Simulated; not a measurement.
A set of 12 reactions (ligand exchange), with CCSD(T)/CBS values in kJ/mol:

```tsv
reaction	ΔE
`CB[SiH2][SiH2][AlH2]` + `BS` → `BS[SiH2]BC` + `[AlH2][SiH3]`	-29.9
`[NH]=[V]([NH2])([NH2])[F]` + NH₃ → `[NH]=[V]([NH2])([NH2])[NH2]` + H–F	83.4
`C[N](C)[In]([OH])[F]` + HCl → `C[N](C)[In]([OH])[Cl]` + H–F	-63.8
`O[Si](F)([SiH3])S` + `[OH][AlH2]` → `[AlH2][O][SiH3]` + `O[SiH](F)S`	-113.2
`[SiH3][SiH2][TeH]` + `B[SeH]` → `B[Se][SiH2][SiH3]` + H₂Te	5.6
`OB(O)[O][GeH3]` + `NB(O)F` → `NB(F)[O][GeH3]` + `OB(O)O`	-7.5
`[GeH3][Te][GeH3]` + `OC[TeH]` → `[GeH3][O]C[TeH]` + `[GeH3][TeH]`	53.8
`COB(S)O[SiH3]` + H₂S → `[SiH3]OB(S)S` + CH₃OH	64.7
`C[C](=N)[SnH3]` + HI → `[SnH3][I]` + `CC=N`	-138.2
`NB(O)[TeH]` + H–F → `NB(F)[TeH]` + H₂O	-23.3
`COB(S)O[SiH3]` + H₂S → `COB(S)S` + `O[SiH3]`	60.0
`BOC(C)=O` + `O[SiH2][GeH3]` → `BO[SiH2][GeH3]` + `CC(=O)O`	-32.0
```

Isolated molecules relaxed with PBE0-D4/def2-TZVP; ΔE leaves out vibrations. CBS: MP2 limit from def2 TZ/QZ plus the TZ coupled-cluster correction, frozen cores. This one scheme is used for every species. Functionals use def2-TZVPP. B3LYP here is the variant with VWN-RPA as its local correlation; programs differ in this. Elements past krypton have def2 core potentials. For Ge, I, In, Se, Sn, Te, V outer-core shells are correlated without core-valence functions, which leaves a few kJ/mol of doubt a bond. Scalar relativity is left out up to krypton. Each species was taken in one conformer, which may not be the lowest.

(1) Give the mean, mean absolute and largest difference (level minus CCSD(T)/CBS, kJ/mol) for: PBE-D4, PBE0-D4, ωB97X-V, ωB97M-V, B2PLYP, PBE0, B3LYP, HF/def2-TZVPP, SCS-MP2/def2-TZVPP, CCSD(T)/def2-TZVPP, MP2/def2-QZVPP, SCS-MP2/def2-QZVPP, HF/CBS(def2), CCSD/CBS(def2). (An estimate is asked.)

The largest T1 diagnostic in the set is 0.032, for `[NH]=[V]([NH2])([NH2])[NH2]` (customary mark 0.02).

CCSD(T)/CBS is a level of theory with its own doubt, and the functionals carry their triple-zeta basis error, so these figures describe this set and don't rank the functionals.

## Answers

(1) Computed: 
```json
{"level": "PBE-D4", "mean": "5.1", "mean absolute": "9.5", "largest": "30.3"}
{"level": "PBE0-D4", "mean": "2.7", "mean absolute": "5.7", "largest": "18.5"}
{"level": "ωB97X-V", "mean": "1.8", "mean absolute": "4.4", "largest": "20.5"}
{"level": "ωB97M-V", "mean": "1.2", "mean absolute": "3.5", "largest": "15.6"}
{"level": "B2PLYP", "mean": "0.4", "mean absolute": "4.6", "largest": "16.6"}
{"level": "PBE0", "mean": "2.3", "mean absolute": "5.9", "largest": "16.5"}
{"level": "B3LYP", "mean": "1.4", "mean absolute": "5.7", "largest": "22.7"}
{"level": "HF/def2-TZVPP", "mean": "-4.8", "mean absolute": "14.4", "largest": "-34.2"}
{"level": "SCS-MP2/def2-TZVPP", "mean": "-1.5", "mean absolute": "4.8", "largest": "-14.2"}
{"level": "CCSD(T)/def2-TZVPP", "mean": "0.8", "mean absolute": "3.3", "largest": "12.6"}
{"level": "MP2/def2-QZVPP", "mean": "-1.7", "mean absolute": "3.2", "largest": "-8.4"}
{"level": "SCS-MP2/def2-QZVPP", "mean": "-1.9", "mean absolute": "3.7", "largest": "-14.0"}
{"level": "HF/CBS(def2)", "mean": "-4.8", "mean absolute": "15.1", "largest": "-37.3"}
{"level": "CCSD/CBS(def2)", "mean": "-0.6", "mean absolute": "2.1", "largest": "-5.0"}
```

Wall-clock times of runs on species here (2 to 15 atoms): PBE-D4/def2-TZVPP single point (44 runs), 0.2 to 8 s each on 2 to 4 threads, plus one NVIDIA H100 GPU for 3 of the runs; B97M-V/def2-TZVPP single point (32 runs), 0.45 to 22 s each on 2 to 4 threads; wB97M-V/def2-TZVPP single point (44 runs), 0.55 to 33 s each on 2 to 4 threads, plus one NVIDIA H100 GPU for 3 of the runs; CCSD(T)/def2-QZVPP single point (14 runs), 0.75 s to 3.2 min each on 2 threads, plus one NVIDIA H100 GPU for 3 of the runs; CCSD(T)/def2-TZVPP single point (44 runs), 0.25 s to 20 min each on 2 to 4 threads, plus one NVIDIA H100 GPU for 7 of the runs; PBE0-D4/def2-TZVP vibrational analysis (32 runs), 0.8 s to 5.3 min each on 2 to 4 threads, plus one NVIDIA H100 GPU for one of the runs. They ran on various AMD EPYC, Arm Neoverse and Intel Xeon processors (where recorded). Some hosts and some GPUs were shared, so the times are rough. The program was a development build.
